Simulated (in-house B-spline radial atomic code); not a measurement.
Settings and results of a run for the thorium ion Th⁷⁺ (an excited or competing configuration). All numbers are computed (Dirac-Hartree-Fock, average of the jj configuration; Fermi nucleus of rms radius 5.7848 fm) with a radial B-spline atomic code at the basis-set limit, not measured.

In the input, a minus or plus after the letter marks the j = l - 1/2 or j = l + 1/2 subshell.

Command:
```bash
python run_scf.py task.json out
```
Settings (nuclear radius in fm, mass in u):
```
Z                90
configuration    1s2 2s2 2p6 3s2 3p6 3d10 4s2 4p6 4d10 4f14 5s2 5p6 5d-3 5d+6 6s2 6p+3 7f+1
hamiltonian      dirac
method           hf
spin_polarised   False
nucleus          fermi
rms_radius       5.7848
atomic_mass      232.03805
speed_of_light   137.035999084
```

Output (hartree, bohr):
```
 radial grid: 69 intervals, B-splines of order 8, outer radius 31.8182 bohr

 iter        energy (Eh)    residual
    1      -26481.047067    1.55e+00
    2      -26493.000095    3.10e-01
    3      -26494.069946    9.85e-02
    4      -26494.167084    3.70e-02
    5      -26494.182891    7.97e-03
    6      -26494.183683    2.59e-03
    7      -26494.183757    2.31e-04
    8      -26494.183758    2.53e-05
    9      -26494.183758    1.08e-06
   10      -26494.183758    9.39e-08

 total energy                    -26494.18376
 kinetic                           32023.4726
 electron-nucleus                 -67694.4695
 electron-electron                  9176.8132

 first-order corrections (not in the total)
   Gaunt                            38.7679
   retardation                      -4.0954
   frequency dependence             -0.9010
   self-energy                      30.8306
   Uehling                          -7.4330
   Wichmann-Kroll                    0.3858
   recoil                            0.0361

 orbital      occ     eigenvalue          <r>       <r^2>       <1/r>     <1/r^3>     <1/r^2>       r_max    small
 1s1/2      2.000     -4062.1349    0.0141041 0.000278624     117.798           -     37257.9    0.008454  1.21e-01
 2s1/2      2.000      -762.2360    0.0584455  0.00411718     29.6553           -     5803.97     0.05018  2.84e-02
 2p1/2      2.000      -733.5758    0.0475263  0.00285721     29.5688           -     1846.45     0.03607  2.85e-02
 2p3/2      4.000      -607.2760    0.0574409  0.00402186     22.2041     32551.2     676.669     0.04471  2.43e-02
 3s1/2      2.000      -196.7578     0.151916    0.026572     10.8274           -     1365.15      0.1414  9.73e-03
 3p1/2      2.000      -183.7783     0.143057   0.0239802     10.7226           -     448.811      0.1312  9.67e-03
 3p3/2      4.000      -154.5423     0.160857   0.0300983     8.78819     8026.38     167.541      0.1483  8.47e-03
 3d3/2      4.000      -133.9515     0.139137   0.0227266     8.67008      1416.9      94.659      0.1145  8.32e-03
 3d5/2      6.000      -128.0109     0.144424   0.0243595     8.27048     1106.52     84.2685       0.119  8.01e-03
 4s1/2      2.000       -53.8044     0.331211    0.123899     4.62257           -     365.749      0.3154  3.47e-03
 4p1/2      2.000       -47.9423     0.330362    0.124246     4.50925           -     118.996      0.3119  3.37e-03
 4p3/2      4.000       -40.3236     0.364705     0.15111     3.86927     2098.17     45.5396      0.3446  2.94e-03
 4d3/2      4.000       -30.9101     0.363346    0.152186     3.67626     345.605     24.5592      0.3335  2.72e-03
 4d5/2      6.000       -29.5095     0.373549    0.160568     3.54131     263.988     21.9405      0.3431  2.61e-03
 4f5/2      6.000       -17.1311     0.366164    0.157179     3.25324     63.4439     12.8604      0.2947  2.25e-03
 4f7/2      8.000       -16.7828     0.371661    0.161819     3.20019     59.5839     12.4045      0.2991  2.20e-03
 5s1/2      2.000       -15.0520      0.69825    0.543953     2.01854           -     89.1799      0.6614  1.06e-03
 5p1/2      2.000       -12.6389     0.728797    0.595212     1.90924           -     27.7215      0.6827  9.78e-04
 5p3/2      4.000       -10.9601     0.800372    0.717236     1.68397     469.922     10.8711      0.7494  8.42e-04
 5d3/2      3.000        -7.3720     0.890043    0.894952     1.48476     66.0008     5.27472      0.8123  6.83e-04
 5d5/2      6.000        -7.1227      0.91813    0.951744     1.42795     48.9429     4.65235      0.8357  6.41e-04
 6s1/2      2.000        -5.0122      1.44445     2.31239    0.922462           -     21.5276       1.372  3.09e-04
 6p3/2      3.000        -3.8528      1.68588     3.15022    0.771773     108.326     2.66312       1.603  2.37e-04
 7f7/2      1.000        -1.0691      4.92555     27.2937     0.27942    0.716353    0.219113       5.198  5.34e-05

 Slater integrals (Eh)
   F0(5d3/2,5d3/2)               1.009085
   F2(5d3/2,5d3/2)               0.538589
   F0(5d3/2,5d5/2)               0.993264
   F2(5d3/2,5d5/2)               0.530307
   G2(5d3/2,5d5/2)               0.528876
   G4(5d3/2,5d5/2)               0.361479
   F0(5d3/2,6p3/2)               0.640019
   F2(5d3/2,6p3/2)               0.224823
   G1(5d3/2,6p3/2)               0.061921
   G3(5d3/2,6p3/2)               0.062677
   F0(5d3/2,7f7/2)               0.258428
   F2(5d3/2,7f7/2)               0.040816
   G3(5d3/2,7f7/2)               0.018809
   G5(5d3/2,7f7/2)               0.014284
   F0(5d5/2,5d5/2)               0.978388
   F2(5d5/2,5d5/2)               0.523589
   F4(5d5/2,5d5/2)               0.357764
   F0(5d5/2,6p3/2)               0.636616
   F2(5d5/2,6p3/2)               0.230597
   G1(5d5/2,6p3/2)               0.067659
   G3(5d5/2,6p3/2)               0.067156
   F0(5d5/2,7f7/2)               0.257685
   F2(5d5/2,7f7/2)               0.041455
   F4(5d5/2,7f7/2)               0.020546
   (list cut)
```

Run time, properties included: 1.7 s on 1 thread of Arm Neoverse V1, on a shared host.

For the Dirac Hamiltonian the kinetic term is c α·p + (β - 1)c².
